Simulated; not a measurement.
Isolated molecules relaxed with PBE0-D4/def2-TZVP; ΔE leaves out vibrations. CCSD(T)/CBS adds triple-zeta CCSD(T) − MP2 to the extrapolated MP2 energy (def2 sets, frozen cores). Functionals use def2-TZVPP. B3LYP here is the variant with VWN-RPA as its local correlation; programs differ in this. Each species was taken in one conformer, which may not be the lowest.

Reaction (substitution at a C–C bond): `C[CH](C)[AlH][SH]` + `CO[Si](F)(S)Cl` → `CO[Si](F)(Cl)SC` + `C[CH2][AlH][SH]`

`C[CH](C)[AlH][SH]`:

```xyz
14

C     0.962    0.779   -1.140
C     0.067    0.571    0.085
C    -1.358    0.218   -0.323
Al    0.910   -0.702    1.325
S    -0.127   -2.517    1.976
H     1.031   -0.130   -1.747
H     1.981    1.070   -0.869
H     0.562    1.564   -1.793
H     0.039    1.524    0.636
H    -1.782    0.979   -0.989
H    -2.028    0.130    0.537
H    -1.396   -0.733   -0.866
H     2.374   -0.511    1.901
H    -1.237   -2.242    1.268
```

`CO[Si](F)(S)Cl`:

Z-matrix (Å, degrees):
```
C
O 1 1.416
H 1 1.090 2 107.6
H 1 1.093 2 110.7 3 -119.2
H 1 1.094 2 111.2 3 119.4
Si 2 1.609 1 126.4 3 -174.9
S 6 2.109 2 109.4 1 66.4
F 6 1.578 2 106.1 1 -172.7
Cl 6 2.039 2 112.1 1 -56.7
H 7 1.343 6 93.7 2 -160.3
```

`CO[Si](F)(Cl)SC`:

Z-matrix (Å, degrees):
```
C
O 1 1.417
H 1 1.094 2 111.3
H 1 1.093 2 110.7 3 121.5
H 1 1.090 2 107.6 3 -119.4
Si 2 1.611 1 126.2 3 -53.4
Cl 6 2.031 2 107.6 1 -174.1
F 6 1.592 2 111.1 1 -58.8
S 6 2.098 2 110.2 1 62.1
C 9 1.819 6 99.4 2 -173.0
H 10 1.089 9 110.7 6 -62.7
H 10 1.089 9 106.3 6 178.9
H 10 1.088 9 110.9 6 60.2
```

`C[CH2][AlH][SH]`:

Z-matrix (Å, degrees):
```
C
C 1 1.526
H 1 1.094 2 111.7
H 1 1.094 2 112.1 3 120.1
H 1 1.094 2 111.7 3 -119.8
Al 2 1.956 1 117.1 3 59.9
H 2 1.098 1 110.3 3 -177.5
H 2 1.098 1 110.4 3 -62.7
S 6 2.188 2 120.5 1 0.6
H 6 1.584 2 124.0 1 -179.4
H 9 1.345 6 93.7 2 -0.0
```

Task: Is it downhill or uphill in electronic energy at CCSD(T)/CBS, and by how much? (An estimate is asked.)

Result: the program gave: Uphill: ΔE = +0.04 eV.

Task: What do these levels give: PBE-D4, PBE0-D4, B3LYP-D4, ωB97X-V, ωB97M-V, PBE0, B3LYP, SCS-MP2/def2-TZVPP, CCSD(T)/def2-TZVPP, MP2/def2-QZVPP, MP2/CBS(def2), CCSD/CBS(def2)? (Best estimate.)

Result: Computed: PBE-D4 0.00, PBE0-D4 0.02, B3LYP-D4 -0.01, ωB97X-V 0.01, ωB97M-V 0.02, PBE0 0.01, B3LYP -0.01, SCS-MP2/def2-TZVPP 0.05, CCSD(T)/def2-TZVPP 0.06, MP2/def2-QZVPP 0.04, MP2/CBS(def2) 0.03, CCSD/CBS(def2) 0.04 eV.

Largest T1 diagnostic among the species: 0.011.

In def2-TZVPP, CCSD(T) changes the Hartree–Fock value by +0.06 eV (the triples alone add −0.00 eV) and MP2 changes it by +0.06 eV.

Wall-clock times of runs on species here (10 to 14 atoms): PBE-D4/def2-TZVPP single point (4 runs), 1.8 to 7 s each on 2 to 4 threads, plus one NVIDIA H100 GPU for 2 of the runs; B3LYP-D4/def2-TZVPP single point (4 runs), 2.1 to 13 s each on 2 to 4 threads, plus one NVIDIA H100 GPU for 2 of the runs; wB97M-V/def2-TZVPP single point (4 runs), 2.7 to 32 s each on 2 to 4 threads, plus one NVIDIA H100 GPU for 2 of the runs; B97M-V/def2-TZVPP single point (2 runs), 15 to 26 s each on 2 to 4 threads; PBE0-D4/def2-TZVP relaxation (4 runs), 26 to 65 s each on 2 to 4 threads, plus one NVIDIA H100 GPU for 2 of the runs; PBE0-D4/def2-TZVP vibrational analysis (2 runs), 4.6 to 6.4 min each on 2 to 4 threads. They ran on AMD EPYC 7R13 or Arm Neoverse V1 (where recorded). Some hosts and some GPUs were shared with other jobs. The program was a development build.
